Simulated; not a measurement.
Task: Predict a relaxed structure of Ti(C5H4CF3)Cl3 (C₆H₄Cl₃F₃Ti), charge 0, singlet, at PBE-D4/def2-SVP.

Result: 
```xyz
17

Ti    0.020    1.406   -0.593
C    -0.312   -0.698    0.443
C    -1.577   -1.037    1.180
F    -2.672   -0.654    0.486
F    -1.669   -2.377    1.367
F    -1.614   -0.451    2.393
C    -0.069   -0.947   -0.941
C     1.255   -0.517   -1.226
C     1.837   -0.026   -0.015
C     0.873   -0.144    1.019
H    -0.795   -1.349   -1.656
H     1.730   -0.511   -2.214
H     2.834    0.416    0.084
H     0.980    0.180    2.060
Cl   -0.822    2.493    1.134
Cl   -1.578    1.463   -2.115
Cl    1.576    2.753   -1.406
```
The metal has 8 neighbours: C 2.37 Å, C 2.38 Å, C 2.37 Å, C 2.38 Å, C 2.39 Å, Cl 2.21 Å, Cl 2.21 Å, Cl 2.21 Å. This is one stationary point.

Run time: the PBE-D4/def2-SVP relaxation behind this (17 atoms in its input) took 30 s (wall time) on one NVIDIA H100 GPU, with 2 threads of AMD EPYC 7R13. The host and GPU were shared with other jobs. The program was a development build.
